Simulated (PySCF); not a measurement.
Gas-phase XPS of GaMe2(k2-BH4), computed

GaMe2(k2-BH4), C2H10BGa.
Z-matrix (Å and degrees, PBE0-D3(BJ)/def2-SVP geometry), rows numbered from 1:
```
Ga
C   1  1.9561
H   2  1.1008  1  110.95
H   2  1.0991  1  111.01  3  -121.11
H   2  1.1015  1  110.15  3   118.83
C   1  1.9563  2  131.33  3   -53.36
H   6  1.0991  1  111.00  2   174.42
H   6  1.1009  1  110.80  2    53.41
H   6  1.1014  1  110.22  2   -65.41
B   1  2.2129  2  114.43  3   127.41
H  10  1.2102  1  120.14  2    -0.27
H  10  1.2102  1  119.50  2   179.74
H  10  1.2886  1   54.66  2   -89.96
H  10  1.2886  1   54.62 13   179.40
```

The calculation used delta-SCF UKS SCAN, pcX-2 on the ionised atom, pcseg-1 elsewhere, spin-free X2C in PySCF 2.14.0. These are vertical core ionisation energies against the vacuum level, from separate self-consistent calculations with and without the core hole.

Task: Give the core binding energies atom by atom.

Result: 
| atom(s) | environment | level | binding energy (eV) | count |
| --- | --- | --- | --- | --- |
| B10 | boron bonded to Ga and 4 H | B 1s | 194.59 | 1 |
| C2/C6 | carbon bonded to Ga and 3 H | C 1s | 290.14 | 2 |

Task: What is the longest wavelength that can ionise C 1s of C2/C6 vertically?

Result: λ = hc/E = 12398.42 eV Å / 290.14 eV = 42.733 Å.

Task: Give the binding energy of C 1s of C2/C6 in hartree and in kJ/mol.

Result: 290.14 eV = 10.6624 Eh = 27994 kJ/mol.

Atoms equivalent by their bonding share one computed value, that of the first of them. No level of gallium is listed. Geometry: PBE0-D3(BJ)/def2-SVP; no solvent, vibrations or thermal averaging.

Cost: the PySCF run behind this (14 atoms in its input) took 37 s of wall time on one thread of Intel Xeon at 2.5 GHz, with a peak memory of 0.47 GiB. The host was shared with other jobs.
